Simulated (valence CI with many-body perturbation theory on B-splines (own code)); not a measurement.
## Cf XVII: electric-dipole lines

Calculated by relativistic CI+MBPT: four valence electrons over a frozen Dirac-Fock core [Xe] 4f14 5d10, radial functions for each j: 8 s, 8 p, 9 d, 9 f, 6 g, 3 h, 2 i, with the one-electron correlation potential Σ1, the two-electron term Σ2, the three-electron term Σ3, Breit, model QED; selected CI, second order for the rest, scaled by the run's own slope (own B-spline code, finite nucleus).

No measured levels were compared; by estimate terms of the open shell hold to a few per cent of their energy, and close levels can change places; configurations with another count of f electrons can be misplaced by thousands of cm⁻¹. Core correlation moves these levels by up to 22000 cm⁻¹, and in measured spectra 5 to 20 % of such shifts remained as error; rates that hang on mixing are uncertain with them.

Lines 1 to 50 of 221 in falling wavelength, among levels below 270460 cm⁻¹, chosen from the strongest by gf and those to the six lowest levels. Wavelengths and rates use the calculated energies, so an error of 2000 cm⁻¹ moves a line at 53.19 nm by 1.1 % and its rate by three times that or more. Electric multipoles are in the length gauge, E1 and E2 with the static RPA response of the core. Weak lines are less certain than strong ones. Lines between different terms over intervals too small for the method are left out, as are lines whose strength nearly cancels. Where a level lies close to another of its J and parity, the split of strength between their lines is uncertain. The highest levels of a list are the least certain.

Levels are named by their leading jj configuration (3d3/2^4 stands for four electrons in 3d with j = 3/2), which in mixed levels can hold well under half, so a name can repeat and another be missing. Letters in brackets count levels of one name in rising energy.

| λ vac (nm) | Upper | Lower | A (s⁻¹) | log gf | Branch % |
| --- | --- | --- | --- | --- | --- |
| 53.19 | (5f5/2^2 6s 6p1/2) J=4 [a] | (5f7/2 6s^2 6p1/2) J=4 | 2.25e+07 | -2.07 | 5.6 |
| 52.83 | (5f5/2 5f7/2 6s 6p1/2) J=3 [a] | (5f5/2 5f7/2 6s^2) J=2 | 3.42e+07 | -2.00 | 2.9 |
| 51.53 | (5f5/2 5f7/2 6s 6p1/2) J=6 [b] | (5f7/2^2 6s^2) J=6 | 3.29e+07 | -1.77 | 2.9 |
| 50.88 | (5f5/2^2 5f7/2 6s) J=5 [a] | (5f7/2^2 6s^2) J=4 | 2.72e+07 | -1.93 | 3.2 |
| 50.83 | (5f5/2^3 6s) J=5 | (5f5/2 5f7/2 6s^2) J=4 | 3.24e+07 | -1.86 | 22.4 |
| 50.78 | (5f5/2 5f7/2^2 6s) J=7 | (5f7/2^2 6s^2) J=6 | 1.44e+07 | -2.08 | 11.8 |
| 50.75 | (5f5/2^2 6s 6p1/2) J=2 [a] | (5f5/2^2 6s^2) J=2 | 2.02e+07 | -2.41 | 2.4 |
| 50.60 | (5f5/2 6s 6p1/2^2) J=2 | (5f5/2 5f7/2 6s^2) J=3 | 6.83e+07 | -1.88 | 3.3 |
| 50.58 | (5f5/2 5f7/2 6s 6p1/2) J=3 [a] | (5f5/2 5f7/2 6s^2) J=4 | 3.23e+07 | -2.06 | 2.7 |
| 50.49 | (5f5/2 5f7/2 6s 6p1/2) J=5 [a] | (5f5/2 5f7/2 6s^2) J=6 | 5.27e+07 | -1.65 | 5.1 |
| 50.25 | (5f5/2 5f7/2 6s 6p1/2) J=3 [d] | (5f7/2^2 6s^2) J=2 | 1.48e+08 | -1.41 | 8.7 |
| 50.24 | (5f5/2^2 6s 6p1/2) J=5 | (5f5/2 5f7/2 6s^2) J=5 | 9.49e+07 | -1.40 | 6.4 |
| 50.13 | (5f5/2 5f7/2 6s 6p1/2) J=5 [a] | (5f5/2 5f7/2 6s^2) J=4 | 1.71e+08 | -1.15 | 16.4 |
| 49.92 | (5f5/2 5f7/2 6s 6p1/2) J=2 [a] | (5f5/2 5f7/2 6s^2) J=2 | 1.29e+08 | -1.62 | 15.6 |
| 49.61 | (5f5/2^2 6s 6p1/2) J=3 [b] | (5f5/2 5f7/2 6s^2) J=2 | 4.49e+07 | -1.94 | 1.7 |
| 49.57 | (5f5/2^2 5f7/2 6s) J=2 | (5f5/2 5f7/2 6s^2) J=1 | 3.64e+07 | -2.17 | 6.8 |
| 49.33 | (5f5/2^2 6s 6p1/2) J=5 | (5f7/2 6s^2 6p1/2) J=4 | 4.91e+07 | -1.71 | 3.3 |
| 49.15 | (5f5/2^2 6s 6p1/2) J=4 [a] | (5f5/2^2 6s^2) J=4 | 3.70e+08 | -0.92 | 91.5 |
| 49.00 | (5f5/2 5f7/2 6s 6p1/2) J=2 [b] | (5f5/2 5f7/2 6s^2) J=1 | 1.47e+08 | -1.58 | 22.3 |
| 48.99 | (5f5/2 5f7/2 6s 6p1/2) J=6 [c] | (5f7/2^2 6s^2) J=6 | 1.91e+07 | -2.05 | 3.7 |
| 48.95 | (5f5/2 5f7/2 6s 6p1/2) J=4 [a] | (5f5/2 5f7/2 6s^2) J=3 | 2.74e+08 | -1.05 | 57.9 |
| 48.81 | (5f5/2 5f7/2 6s 6p1/2) J=3 [c] | (5f7/2^2 6s^2) J=4 | 4.85e+07 | -1.92 | 2.5 |
| 48.64 | (5f5/2^3 6s) J=4 | (5f7/2 6s^2 6p1/2) J=4 | 5.54e+05 | -3.75 | 2.4 |
| 48.51 | (5f5/2^3 6s) J=2 | (5f5/2 5f7/2 6s^2) J=1 | 1.13e+08 | -1.70 | 18.1 |
| 48.41 | (5f5/2 6s 6p1/2^2) J=3 | (5f7/2 6s^2 6p1/2) J=3 | 3.74e+07 | -2.04 | 1.4 |
| 48.30 | (5f5/2^2 5f7/2 6s) J=6 | (5f5/2 5f7/2 6s^2) J=6 | 4.33e+07 | -1.71 | 21.9 |
| 48.24 | (5f5/2 6s 6p1/2^2) J=3 | (5f7/2 6s^2 6p1/2) J=4 | 2.28e+07 | -2.25 | 0.9 |
| 48.01 | (5f5/2 6s 6p1/2^2) J=3 | (5f5/2^2 6s^2) J=2 | 8.17e+07 | -1.70 | 3.1 |
| 47.99 | (5f5/2^2 5f7/2 6s) J=5 [b] | (5f7/2^2 6s^2) J=4 | 9.98e+07 | -1.42 | 11.3 |
| 47.87 | (5f5/2^2 5f7/2 6s) J=1 | (5f5/2 5f7/2 6s^2) J=1 | 2.26e+08 | -1.63 | 18.2 |
| 47.77 | (5f5/2 5f7/2 6s 6p1/2) J=2 [c] | (5f5/2 5f7/2 6s^2) J=1 | 1.47e+08 | -1.60 | 10.9 |
| 47.77 | (5f5/2 5f7/2 6s 6p1/2) J=4 [d] | (5f7/2^2 6s^2) J=4 | 5.28e+07 | -1.79 | 2.8 |
| 47.67 | (5f5/2 5f7/2 6s 6p1/2) J=3 [b] | (5f5/2 5f7/2 6s^2) J=2 | 6.10e+07 | -1.84 | 2.3 |
| 47.65 | (5f5/2 5f7/2 6s 6p1/2) J=1 | (5f5/2^2 6s^2) J=0 | 1.77e+08 | -1.74 | 42.4 |
| 47.63 | (5f5/2^2 6s 6p1/2) J=3 [b] | (5f5/2 5f7/2 6s^2) J=4 | 5.53e+07 | -1.88 | 2.1 |
| 47.60 | (5f5/2 5f7/2 6s 6p1/2) J=1 | (5f5/2 5f7/2 6s^2) J=2 | 9.05e+07 | -2.03 | 21.6 |
| 47.58 | (5f5/2 6s 6p1/2^2) J=2 | (5f5/2^2 6s^2) J=2 | 4.24e+07 | -2.14 | 2.1 |
| 47.50 | (5f5/2^2 6s 6p1/2) J=4 [a] | (5f5/2 6s^2 6p1/2) J=3 | 4.15e+06 | -2.90 | 1.0 |
| 47.48 | (5f5/2^2 6s 6p1/2) J=4 [b] | (5f5/2 5f7/2 6s^2) J=5 | 2.37e+08 | -1.14 | 10.0 |
| 47.45 | (5f5/2 5f7/2 6s 6p1/2) J=4 [e] | (5f7/2^2 6s^2) J=4 | 6.26e+07 | -1.72 | 4.8 |
| 47.44 | (5f5/2 5f7/2 6s 6p1/2) J=2 [b] | (5f5/2 5f7/2 6s^2) J=2 | 6.88e+07 | -1.94 | 10.4 |
| 47.38 | (5f5/2^2 5f7/2 6s) J=5 [a] | (5f5/2 5f7/2 6s^2) J=4 | 4.25e+08 | -0.80 | 49.3 |
| 47.28 | (5f5/2^2 6s 6p1/2) J=3 [a] | (5f7/2 6s^2 6p1/2) J=4 | 3.48e+07 | -2.09 | 1.5 |
| 47.23 | (5f5/2^2 6s 6p1/2) J=1 [a] | (5f5/2^2 6s^2) J=2 | 9.91e+08 | -1.00 | 62.5 |
| 47.16 | (5f5/2 5f7/2 6s 6p1/2) J=5 [a] | (5f5/2 5f7/2 6s^2) J=5 | 9.56e+07 | -1.46 | 9.2 |
| 47.13 | (5f5/2 5f7/2 6s 6p1/2) J=4 [a] | (5f5/2 5f7/2 6s^2) J=5 | 9.35e+07 | -1.55 | 19.7 |
| 47.09 | (5f5/2^2 6s 6p1/2) J=1 [b] | (5f5/2 5f7/2 6s^2) J=1 | 3.98e+08 | -1.40 | 20.0 |
| 47.06 | (5f5/2^2 6s 6p1/2) J=3 [a] | (5f5/2^2 6s^2) J=2 | 4.46e+06 | -2.98 | 0.2 |
| 47.01 | (5f5/2 5f7/2 6s 6p1/2) J=6 [b] | (5f5/2 5f7/2 6s^2) J=6 | 2.92e+08 | -0.90 | 25.6 |
| 46.95 | (5f5/2^3 6s) J=5 | (5f7/2 6s^2 6p1/2) J=4 | 7.73e+06 | -2.55 | 5.3 |

Question: How does gf follow from A for the line at 47.65 nm?

Answer: gf = 1.4992 × (2J+1)_upper × A / σ², with σ = 209881 cm⁻¹ and 2J+1 = 3: gf = 0.0181.

The calculation behind this took 7.5 min on one thread of Intel Xeon at 2.3 GHz. The host was shared with other jobs, which can slow a run.
